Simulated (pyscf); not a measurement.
## `[F][C]([F])[O][Si]([F])([F])[F]`, doublet

Gas-phase minimum from PySCF at ωB97X-D3(BJ)/def2-SVP, one conformer. Other isomers of F–C•(F)–O–Si(F)(F)–F were not searched in full and may lie lower. 

```
O
C 1 1.3469
F 2 1.3160 1 111.51
F 2 1.3333 3 110.89 1 -126.69
Si 1 1.6480 2 127.32 3 -171.03
F 5 1.5893 1 107.16 2 -156.87
F 5 1.5912 6 109.13 1 120.34
F 5 1.5923 6 110.25 7 119.66
```
Charge 0, spin multiplicity 2.

Properties at ωB97X-D3(BJ)/def2-SVP:

```json
{
 "harmonic_wavenumbers_unscaled": "28, 36, 93, 222, 255, 311, 341, 368, 475, 560, 669, 805, 953, 1030, 1039, 1153, 1293, 1355 cm⁻¹",
 "zero_point_energy": "15.7 kcal/mol",
 "rotational_symmetry_number": "1",
 "Entropy of this conformer at 298 K and 1 atm, rigid rotor and harmonic oscillator, modes under 100 cm⁻¹ raised to 100": "381.3 J/(mol K)",
 "dipole_moment": "0.28 D",
 "Spin expectation value S2": "0.752"
}
```

Single-point totals, which compare only within one level:

```json
[
 {"level": "ωB97X-D3(BJ)/def2-TZVP", "total energy (hartree)": "-902.58305"},
 {"level": "PBE/def2-TZVP", "total energy (hartree)": "-901.78219"},
 {"level": "r²SCAN/def2-TZVP", "total energy (hartree)": "-902.24910"},
 {"level": "B3LYP-D3(BJ)/def2-TZVP", "total energy (hartree)": "-902.54583"},
 {"level": "PBE0-D3(BJ)/def2-TZVP", "total energy (hartree)": "-901.80911"},
 {"level": "M06-2X/def2-TZVP", "total energy (hartree)": "-902.30423"},
 {"level": "ωB97M-D3(BJ)/def2-TZVP", "total energy (hartree)": "-902.67505"}
]
```

The lowest mode is so soft that the shape along it may change with the basis. Soft torsions are taken as harmonic, which can shift the entropy by several J/(mol K).
